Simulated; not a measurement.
Ti(C5H4F)Cl3 (C5H4Cl3FTi): single points at one geometry.

```yaml
crystal:
  periodic: [false, false, false]
  atoms:
    - {symbol: Ti, position_ang: [-0.026369, 0.063971, -1.256777]}
    - {symbol: C, position_ang: [0.470799, -1.099227, 0.814252]}
    - {symbol: F, position_ang: [0.991807, -2.320817, 0.820996]}
    - {symbol: C, position_ang: [1.220466, 0.108640, 0.784343]}
    - {symbol: C, position_ang: [0.274464, 1.176880, 0.774749]}
    - {symbol: C, position_ang: [-1.038776, 0.616412, 0.785877]}
    - {symbol: C, position_ang: [-0.921856, -0.803613, 0.793059]}
    - {symbol: H, position_ang: [2.311907, 0.184797, 0.751523]}
    - {symbol: H, position_ang: [0.516486, 2.244699, 0.719648]}
    - {symbol: H, position_ang: [-1.977498, 1.179802, 0.740613]}
    - {symbol: H, position_ang: [-1.731382, -1.539999, 0.762459]}
    - {symbol: Cl, position_ang: [1.980691, 0.046221, -2.191742]}
    - {symbol: Cl, position_ang: [-1.030570, 1.828992, -2.139892]}
    - {symbol: Cl, position_ang: [-1.040160, -1.686767, -2.159106]}
basis:
  gaussian: {orbitals: def2-TZVP, initial_orbitals: start.molden}
correlation: {method: mp2}
scf: {omitted_lower_state_checks: [starts]}
output: {orbitals: {seedname: orbitals}}
```

The file start.molden holds the orbitals of an earlier run on this structure, at another level or in another basis.

```sh
$ dft run in.yaml --threads 4 --pin off --events-out ev --progress --plain --max-ram 6963MiB
```

Output, abridged:

```
Functional definition: HF
2443 factors; integrals over basis functions are off by at most 1.1e-3 eV
mean field evaluation 1: about -68524.7164 eV, gradient 5.2e1 eV
mean field evaluation 2: about -68526.8892 eV, gradient 3.4e0 eV
mean field evaluation 4: about -68527.4855 eV, gradient 1.8e0 eV
mean field evaluation 8: about -68527.4938 eV, gradient 4.3e-4 eV
mean field -68527.49379286 eV, -2518.3389472840 hartree, gradient 7.8e-6 eV, S^2 0.000000; 0 other end points of the search recorded, 0 dependent functions left out
26 core orbitals not correlated: weight in the atoms' cores, before any rotation towards them, 1.000 or more for the frozen orbitals, at most 0.000 for the correlated occupied ones
reference -68527.49379286 eV, -2518.3389472840 hartree; 32, 32 occupied and 308, 308 virtual orbitals, 2443 factors
second order -55.00805514 eV of doubles, -0.00000000 eV of singles
Total energy: -68582.50184800 eV, -2520.3604560246 hartree
Checks for a lower state left out: starts
```

It took 23 s on 4 threads of Arm Neoverse V1 on a shared host, peak host memory 1.8 GiB.

The first input with `hamiltonian: {xc: pbe0, dispersion: d4}` and without the key `correlation` (abridged; 23 s):

```
Functional definition: PBE0
mean field -68633.76004738 eV, -2522.2441601076 hartree, gradient 2.0e-5 eV, S^2 0.000000
Total energy: -68634.25198025 eV, -2522.2622383074 hartree
Checks for a lower state left out: starts
```

First input, but with `hamiltonian: {xc: r2scan, dispersion: d4}`, `output: {forces: true, orbitals: {seedname: orbitals}}` and without the key `correlation` (abridged; 23 s):

```
Functional definition: r2SCAN
mean field -68653.66132918 eV, -2522.9755187242 hartree, gradient 2.8e-5 eV, S^2 0.000000
Total energy: -68653.80915450 eV, -2522.9809512046 hartree
Atom 0 force     0.006150    -0.031954     0.178833 eV/Å
Atom 1 force    -0.246470     0.614673    -0.013136 eV/Å
Atom 2 force    -0.080614     0.174597    -0.041728 eV/Å
Atom 3 force    -0.013172    -0.110413     0.028363 eV/Å
Atom 4 force    -0.002122    -0.055443    -0.007711 eV/Å
Atom 5 force     0.043330    -0.047399    -0.015548 eV/Å
Atom 6 force     0.069356    -0.044495     0.029975 eV/Å
Atom 7 force    -0.584380    -0.031763     0.006906 eV/Å
Atom 8 force    -0.121389    -0.568871     0.019558 eV/Å
Atom 9 force     0.501654    -0.306349     0.013531 eV/Å
Atom 10 force     0.425397     0.398426     0.007194 eV/Å
Atom 11 force     0.076027     0.009637    -0.068092 eV/Å
Atom 12 force    -0.038956     0.055893    -0.072844 eV/Å
Atom 13 force    -0.034810    -0.056537    -0.065301 eV/Å
Dipole moment:    -0.086735     0.206524     0.852205 e Å
Checks for a lower state left out: starts
```

The first input with `hamiltonian: {xc: pbe, dispersion: d4}` and without the key `correlation` (abridged; 9.5 s):

```
Functional definition: PBE
mean field -68630.34726398 eV, -2522.1187426311 hartree, gradient 1.2e-5 eV, S^2 0.000000
Total energy: -68630.91243653 eV, -2522.1395123392 hartree
Checks for a lower state left out: starts
```

Geometry: PBE-D4/def2-SVP.

Correlated methods freeze 26 core orbitals; core or outer-core shells of Ti are correlated, in sets that lack core-valence functions.
